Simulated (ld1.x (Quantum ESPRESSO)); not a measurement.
**What one change does to a pseudopotential (At, TM)**

ld1.x (Quantum ESPRESSO) 7.5 input, shortened:

```
&input
   title='At', zed=85., rel=1, dft='PBE', iswitch=3,
   config='[Xe] 4f14 5d10 6s2 6p3.5 6d-2'
 /
 &inputp
   pseudotype=2, tm=.true., lloc=0,
   nlcc=.true., new_core_ps=.true., rcore=0.70
 /
3
6P  2  1   3.50   0.00  2.30  2.30  0.0
6D  3  2  -2.00  -0.10  2.50  2.50  0.0
6S  1  0   2.00   0.00  1.50  1.50  0.0
 &test
   configts(1)='6s2 6p3.5'
 /
```

All-electron outer shells of the reference configuration (PBE, scalar-relativistic, ld1.x):

```tsv
shell	level (eV)	outermost node (bohr)	outermost maximum (bohr)
6s	-32.46	0.93	1.70
6p	-18.68	1.07	2.11
```

Change: local potential the d channel.

Cutoffs: the cutoffs (Ry, on a coarse ladder) from which the occupation-weighted sum of valence levels, in a spherical-Bessel basis at the reference potential, stays within 10 and 1 mRy of its value at 400 Ry; they do not see the model core or the augmentation charge, which bear on the density cutoff. Errors are all-electron minus pseudo energies relative to the spin-unpolarised reference configuration.

Problem. Predict the effect on cutoff, ghosts and configuration errors.

Solution. The potential gets neither clearly harder nor softer (60 Ry and 110 Ry → 60 Ry and 110 Ry); a bound ghost appears in s, which as a rule spoils a file; the p channel binds one level more than in the base; of the 7 tests that both files solve, the error grows in 3 and shrinks in 3 by more than 15 % and 0.3 meV (median size 7.9 → 24.9 meV); the range in which the p phases agree narrows (upper end 2.1 → -0.7). In the separable form a ghost depends on how the local part lies against the semilocal potential of the channel, so the choice of the local part can create or remove one.

| quantity | base | changed |
| --- | --- | --- |
| cutoff, loose | 60 Ry | 60 Ry |
| cutoff, tight | 110 Ry | 110 Ry |
| loose cutoff by channel (10 mRy a level) | p 12 Ry, s 40 Ry | s 40 Ry, p 10 Ry |
| bound ghosts | none | s |
| error for 6s2 6p5, meV [ΔE -18.76 eV] | +1.6 | +52 |
| error for 6s2 6p4, meV [ΔE -8.28 eV] | +2.5 | +9.1 |
| error for 6s2 6p3, meV [ΔE 10.43 eV] | -7.9 | -1.0 |
| error for 6s2 6p4.5, meV [ΔE -14.49 eV] | +2.5 | +27 |
| error for 6s2 6p1, meV [ΔE 75.17 eV] | -179 | -131 |
| error for 6s1 6p5, meV [ΔE 5.26 eV] | -25 | -25 |
| error for 6s1 6p6, meV [ΔE -5.89 eV] | -18 | -6.0 |
| s: phases at 2.69 bohr within 0.05 rad from the reference energy up to (Ry; the scan ends near 5) | 0.3 | -0.5 |
| p: phases at 2.69 bohr within 0.05 rad from the reference energy up to (Ry; the scan ends near 5) | 2.1 | -0.7 |
| d: phases at 2.69 bohr within 0.05 rad from the reference energy up to (Ry; the scan ends near 5) | 2.2 | 2.1 |

 A true bound ghost makes a file unfit for plane-wave use even where its test errors are small: the radial tests pick states by their node count and pass the ghost by.

Time and hardware: of two timed runs behind this, the shorter took 1.9 s of wall time and the longer 2.8 s, on one thread (processor not recorded).
